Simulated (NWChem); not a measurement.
```json
[
 {"": "A", "SMILES": "[NH2][Ga]([Cl])[Cl]", "formula": "GaNH2Cl2", "geometry optimised at": "PBE0/def2-SVP"},
 {"": "B", "SMILES": "[SiH3]B(O)O", "formula": "BSiH5O2", "geometry optimised at": "PBE0/def2-SVP"},
 {"": "C", "SMILES": "OB(I)I", "formula": "BHOI2", "geometry optimised at": "PBE-D3(BJ)/def2-SVP"},
 {"": "D", "SMILES": "[NH2][Ge]([NH2])([CH3])[NH2]", "formula": "CH9GeN3", "geometry optimised at": "PBE0/def2-SVP"}
]
```

Q: Rank by dipole moment, lowest first, as NWChem gives it at B3LYP/def2-TZVP; def2 core potentials past Kr. Flexible species stand in one conformer each, which need not be the lowest.

A: C (1.63 D), D (2.22 D), A (2.68 D), B (3.37 D)
